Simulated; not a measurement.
Valence configurations of Ra I (all share [Rn]). Calculated with a radial shooting solver on a logarithmic mesh with Libxc functionals: scalar-relativistic Kohn-Sham, LDA (Slater exchange, Perdew-Wang correlation), spin-polarised, spherical densities, finite nucleus; open shells are filled with parallel spins first (spin-orbit coupling, left out, can overturn this in heavy ions); Fermi nuclear charge, rms radius 5.7211 fm. Energies are relative to 7s2; eigenvalues in eV for spin up.

| valence | E (eV) | moment (Bohr magnetons) | e(5f) | e(6d) | e(7p) | e(7s) |
|---|---|---|---|---|---|---|
| 7s2 | 0.000 | 0 | - | - | - | -3.419 |
| 7s1.5 7p0.5 | 1.117 | 1 | - | - | -1.505 | -3.961 |
| 5f0.5 7s1 7p0.5 | 3.196 | 2 | -0.274 | - | -2.683 | -5.508 |
| 5f1 7s1 | 4.401 | 2 | -0.373 | - | - | -5.704 |
| 7p2 | 4.737 | 2 | - | - | -2.317 | - |
| 6d1 7s1 | 1.640 | 2 | - | -1.455 | - | -3.522 |
| 6d0.5 7s1.5 | 0.908 | 1 | - | -1.461 | - | -3.488 |
| 6d2 | 3.708 | 2 | - | -1.339 | - | - |
| 7s1 7p1 | 2.101 | 2 | - | - | -1.847 | -4.422 |
| 5f1 6d1 | 6.182 | 2 | -0.417 | -3.780 | - | - |

NIST lists [Rn] 7s2 as the ground configuration; this level of theory agrees among the configurations tried. The energies are those of spherical high-spin densities, not of single terms.

Time and hardware: 10 timed runs behind this took 0.39 to 0.81 s of wall time each (median 0.41 s), on one thread (processor not recorded).
